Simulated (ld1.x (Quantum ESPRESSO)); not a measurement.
Building the ultrasoft potential for Cr (Z = 24) (PBE, scalar-relativistic).

Input for ld1.x (Quantum ESPRESSO) 7.5:

```
&input
   title='Cr', zed=24., rel=1, dft='PBE', iswitch=3,
   config='[Ar] 3d5 4s1 4p0',
   nld=3, rlderiv=2.05, eminld=-7.0, emaxld=5.0, deld=0.02
 /
 &inputp
   pseudotype=3, tm=.true., lloc=-1, rcloc=1.50,
   nlcc=.true., new_core_ps=.true., rcore=1.15,
   which_augfun='PSQ', rmatch_augfun=1.30,
   file_pseudopw='Cr.UPF', file_wfcaegen='ae.wfc', file_wfcncgen='nc.wfc', file_beta='beta', file_chi='chi', file_wfcusgen='us.wfc'
 /
6
3S  1  0   2.00   0.00  1.30  1.60  0.0
4S  2  0   1.00   0.00  1.30  1.60  0.0
3P  2  1   6.00   0.00  1.60  1.90  0.0
4P  3  1   0.00   0.00  1.60  1.90  0.0
3D  3  2   5.00   0.00  1.40  1.85  0.0
3D  3  2   0.00   0.90  1.40  1.85  0.0
 &test
   configts(1)='3s2 3p6 3d5 4s1 4p0'
 /
```

Command:

```bash
ld1.x < Cr.in > Cr.out
```

Output (shortened: banner, matrices, multipoles, cross overlaps and the repeated all-electron block are left out):

```
Program LD1 v.7.5
     --------------------------- All-electron run ----------------------------

     Cr
     scalar relativistic calculation

     atomic number is 24.00
     dft =PBE   lsd =0 sic =0 latt =0  beta=0.20 tr2=1.0E-14
     Exchange-correlation= PBE
                           (   1   4   3   4   0   0   0)
     mesh =1183 r(mesh) =  99.18097 a.u. xmin = -7.00 dx = 0.01250
     1 Ry =  13.60569312 eV, c = 137.03599908

     n l     nl                  e(Ry)          e(Ha)          e(eV)
     1 0     1S 1( 2.00)      -432.2430      -216.1215     -5880.9659
     2 0     2S 1( 2.00)       -49.0343       -24.5172      -667.1462
     2 1     2P 1( 6.00)       -41.2106       -20.6053      -560.6988
     3 0     3S 1( 2.00)        -5.4382        -2.7191       -73.9910
     3 1     3P 1( 6.00)        -3.3400        -1.6700       -45.4429
     3 2     3D 1( 5.00)        -0.2141        -0.1070        -2.9129
     4 0     4S 1( 1.00)        -0.2945        -0.1473        -4.0069
     4 1     4P 1( 0.00)        -0.0727        -0.0363        -0.9885

     final scf error:  2.9E-15 reached in  30 iterations

     Etot =   -2101.058399 Ry,   -1050.529200 Ha,  -28586.355814 eV

     Ekin =    2122.324354 Ry,    1061.162177 Ha,   28875.693865 eV
     Encl =   -5013.937674 Ry,   -2506.968837 Ha,  -68218.097330 eV
     Eh   =     887.776586 Ry,     443.888293 Ha,   12078.815786 eV
     Exc  =     -97.221665 Ry,     -48.610832 Ha,   -1322.768135 eV

     normalization and overlap integrals

     s(1S/1S) =  1.000000  <r> =   0.0636  <r2> =    0.0054  r(max) =   0.0417
     s(2S/2S) =  1.000000  <r> =   0.2931  <r2> =    0.1015  r(max) =   0.2428
     s(2P/2P) =  1.000000  <r> =   0.2598  <r2> =    0.0831  r(max) =   0.1988
     s(3S/3S) =  1.000000  <r> =   0.9019  <r2> =    0.9400  r(max) =   0.7764
     s(3P/3P) =  1.000000  <r> =   0.9660  <r2> =    1.1034  r(max) =   0.7961
     s(3D/3D) =  1.000000  <r> =   1.5165  <r2> =    3.3298  r(max) =   0.8369
     s(4S/4S) =  1.000000  <r> =   3.4357  <r2> =   13.7956  r(max) =   2.7441
     s(4P/4P) =  1.000000  <r> =   5.2574  <r2> =   33.3166  r(max) =   3.9430

     ------------------------ End of All-electron run ------------------------

     --------------------- Generating US pseudopotential ---------------------

      Generating local potential from pseudized AE potential:
      Matching radius rcloc =   1.5000

      Local pseudo, rcloc= 1.487 Estimated cut-off energy=    11.25 Ry

      Computing core charge for nlcc:

       r > 1.16 : true rho core
      Core charge pseudized with two Bessel functions
      Integrated core pseudo-charge :   0.04
      Wfc-us  3S rcutus= 1.603  Estimated cut-off energy=    21.39 Ry
      Wfc-us  4S rcutus= 1.603  Estimated cut-off energy=    44.01 Ry
      Wfc-us  3P rcutus= 1.910  Estimated cut-off energy=    23.71 Ry
      Wfc-us  4P rcutus= 1.910  Estimated cut-off energy=    45.00 Ry
      Wfc-us  3D rcutus= 1.863  Estimated cut-off energy=    33.22 Ry
      Wfc-us  3D rcutus= 1.863  Estimated cut-off energy=    55.27 Ry

     Q pseudized with Bessel functions
     Expected ecutrho=     260.5443 due to l1=  2   l2=  2

     ------------------- End of pseudopotential generation -------------------

     Computing logarithmic derivative in   2.04565
     Computing logarithmic derivative in   2.04565
     Computing the partial wave expansion
     R is outside the sphere for l=    0 j= 0.00
     R is outside the sphere for l=    0 j= 0.00
     R is outside the sphere for l=    1 j= 0.00
     R is outside the sphere for l=    1 j= 0.00
     R is outside the sphere for l=    2 j= 0.00
     R is outside the sphere for l=    2 j= 0.00

     ---------------------- Testing the pseudopotential ----------------------

     Cr
     scalar relativistic calculation

     atomic number is 24.00   valence charge is 14.00
     dft =PBE   lsd =0 sic =0 latt =0  beta=0.20 tr2=1.0E-14
     mesh =1183 r(mesh) =  99.18097 xmin = -7.00 dx = 0.01250

     n l     nl             e AE (Ry)        e PS (Ry)    De AE-PS (Ry)
     1 0     3S   1( 2.00)       -5.43824       -5.43823       -0.00001
     2 1     3P   1( 6.00)       -3.33999       -3.33998       -0.00001
     3 2     3D   1( 5.00)       -0.21409       -0.21409       -0.00001
     2 0     4S   1( 1.00)       -0.29450       -0.29450       -0.00000
     3 1     4P   1( 0.00)       -0.07265       -0.07265       -0.00000

     eps = 4.0E-15  iter =  8

     Etot =   -2101.058399 Ry,   -1050.529200 Ha,  -28586.355814 eV
     Etotps =  -173.558199 Ry,     -86.779099 Ha,   -2361.379594 eV

     Ekin =      31.074121 Ry,      15.537061 Ha,     422.784956 eV
     Encl =    -359.525047 Ry,    -179.762523 Ha,   -4891.587454 eV
     Ehrt =     147.122179 Ry,      73.561089 Ha,    2001.699213 eV
     Ecxc =     -19.734443 Ry,      -9.867222 Ha,    -268.500777 eV
     (Ecc =      -0.021374 Ry,      -0.010687 Ha,      -0.290812 eV)
     Epseu=      27.504991 Ry,      13.752496 Ha,     374.224469 eV

     ---------------------- End of pseudopotential test ----------------------
```

The ghost test of this file was not conclusive. Its overlap operator is not positive definite in a basis up to 400 Ry (lowest eigenvalue p -0.43), so the file is unfit for use: the generalised eigenproblem breaks down once the basis is large enough, and its test numbers describe a broken file.

Generation and configuration tests took about 1.8 s on one core of a shared server CPU.
